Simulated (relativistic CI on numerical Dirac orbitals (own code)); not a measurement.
# What each ingredient does to the levels of Md44+

Base calculation: Dirac-Coulomb-Breit CI, KLI orbitals optimised for each configuration, model QED (radiative potential, 1s self-energy scaled to tabulated hydrogen-like ionisation energies), unscaled Slater integrals.

Configuration list (outside the closed core [Ar] 3d10): 4s2 4p6 4d10 4f11, 4s2 4p6 4d9 4f12, 4s2 4p6 4d10 4f10 5s, 4s2 4p6 4d8 4f13, 4s2 4p6 4d10 4f9 5s2, 4s2 4p6 4d10 4f10 5p, 4s2 4p5 4d10 4f12, 4s2 4p6 4d10 4f10 5d, 4s2 4p4 4d10 4f13, 4s 4p6 4d10 4f12, 4s2 4p5 4d9 4f13, 4p6 4d10 4f13, 4s 4p6 4d9 4f13, 4s 4p6 4d10 4f11 5s, 4s 4p5 4d10 4f13, 4p6 4d10 4f12 5s. Levels of other configurations are missing.

The lowest level and the first level of each name with at least 55 % of one term (blank where a level has no safe partner in the second run):

| Level | Base (cm⁻¹) | Shift (cm⁻¹) |
| --- | --- | --- |
| 4s2 4p6 4d10 4f11 4I°_15/2 | 0 | 0 |
| 4s2 4p6 4d10 4f11 2D°_5/2 | 116459 | +6171 |
| 4s2 4p6 4d10 4f11 4I°_13/2 | 158988 | -105 |
| 4s2 4p6 4d10 4f11 4F°_7/2 | 211655 | +2859 |
| 4s2 4p6 4d10 4f11 2K°_15/2 | 220252 | +58 |
| 4s2 4p6 4d10 4f11 4G°_9/2 | 236753 | +2962 |
| 4s2 4p6 4d10 4f11 2P°_1/2 | 254926 | +6916 |
| 4s2 4p6 4d10 4f11 2I°_13/2 | 262419 | +1754 |
| 4s2 4p6 4d10 4f11 2L°_17/2 | 278537 | -850 |
| 4s2 4p6 4d10 4f11 4D°_7/2 | 281044 | +4426 |
| 4s2 4p6 4d10 4f11 4I°_11/2 | 340658 | +947 |
| 4s2 4p6 4d10 4f11 2G°_7/2 | 361749 | +4385 |
| 4s2 4p6 4d10 4f11 2K°_13/2 | 407149 | +1070 |
| 4s2 4p6 4d10 4f11 2L°_15/2 | 436608 | -582 |
| 4s2 4p6 4d10 4f11 4D°_1/2 | 448893 | +5335 |
| 4s2 4p6 4d10 4f10 5s 6I_17/2 | 2696787 | -1435 |
| 4s2 4p6 4d10 4f10 5s 6I_15/2 | 2860114 | -1445 |

At this charge energies of transitions that change n are usually good to better than 1 %, and those within a shell (Δn = 0) to a few per cent.

(1) One thing was changed in a second run, which moved the levels as shown. Which?
A. QED terms removed
B. Breit term removed
C. configuration mixing switched off

## Answers

(1) C. Configuration mixing switched off. Without mixing, levels that were pushed by configurations of the same parity and J return to their single-configuration places.

LS names give the leading component of a level, which can be under half, so a name can repeat, a term be missing and a line seem to break the LS rules.

Run times: of two timed runs behind this, the shorter took 3.3 s of wall time and the longer 3.4 s, on one thread (processor not recorded).
